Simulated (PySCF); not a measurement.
neopentane (C5H12), singlet, geometry from GFN2-xTB. Base run: DF-B3LYP/6-311++G** (PySCF).

PySCF was given this input:
```python
from pyscf import gto, scf, dft
import numpy

mol = gto.M(
    atom='''
C    -0.34215524   -0.44093178    1.42464201
C     0.00000000   -0.00000000    0.00000000
C     0.14029710    1.52302017   -0.04268716
C    -1.11651382   -0.43618167   -0.95091448
C     1.31837196   -0.64590671   -0.43104038
H    -1.27791688    0.00855262    1.74994028
H    -0.44624317   -1.52262297    1.47577845
H     0.44101505   -0.13950486    2.11695060
H     0.38391316    1.85675159   -1.04905668
H    -0.78835260    2.00145569    0.26098084
H     0.93057933    1.85339821    0.62799115
H    -2.06369048    0.01337275   -0.66063489
H    -1.23201677   -1.51780284   -0.93479673
H    -0.89142473   -0.13133135   -1.97067241
H     1.23876228   -1.73061949   -0.40725903
H     2.12602050   -0.34750138    0.23391312
H     1.57935432   -0.34414799   -1.44313471
''',
    basis='6-311++g**',
    verbose=4,
)
print('smallest overlap eigenvalue', numpy.linalg.eigvalsh(mol.intor('int1e_ovlp'))[0])

mf = dft.RKS(mol)
mf.xc = 'b3lyp'
mf = mf.density_fit(auxbasis='def2-universal-jkfit')
mf.kernel()
```

The base run was repeated with changes; each row names its change, and settings that it needs were set with it.

```tsv
change	ΔE vs base (mEh)	basis functions	orbitals kept	SCF cycles	outcome
base	0.000	194	194	8	converged
remove_linear_dep_ threshold = 1e-2	-	194	-	50	not converged
remove_linear_dep_ threshold = 1e-3	-	194	-	50	not converged
cart = on	?	?	?	8	converged
remove_linear_dep_ threshold = 1e-8	0.000	194	194	8	converged
remove_linear_dep_ threshold = 1e-5	0.000	194	194	8	converged
remove_linear_dep_ threshold = 1e-4	-	194	-	50	not converged
remove_linear_dep_ threshold = 1e-6	0.000	194	194	8	converged
```

Some entries are withheld; supply them.


- cart = on, ΔE vs base (mEh): -2.493
- cart = on, basis functions: 199
- cart = on, orbitals kept: 199
